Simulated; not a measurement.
Pb4+, 78 electrons, occupied as [Xe] 4f14 5d10 (the NIST ground configuration). Method: scalar-relativistic Kohn-Sham, LDA (Slater exchange, Perdew-Zunger correlation), spin-unpolarised, spherical densities, point nucleus; computed with a radial shooting solver on a logarithmic mesh with Libxc functionals.

Normalised radial functions P(r) = r R(r), r in bohr:

r	4s
0.002165	0.3420
0.003283	0.4245
0.005016	0.4916
0.007604	0.4982
0.01162	0.3759
0.01761	0.0640
0.02691	-0.4190
0.0408	-0.7723
0.06234	-0.4666
0.0945	0.5895
0.1444	1.0981
0.2189	-0.3255
0.3345	-1.8754
0.5071	-1.3110
0.7748	-0.2820
1.175	-0.0164
1.795	-0.0001
2.721	0.0000
4.157	0.0000

4s: eigenvalue -897.03 eV, 3 radial nodes at r = 0.0187, 0.0764, 0.205 bohr, <r> = 0.384 bohr, 90 % of the charge inside 0.551 bohr.

The calculation behind this took 0.16 s of wall time on one thread (processor not recorded).
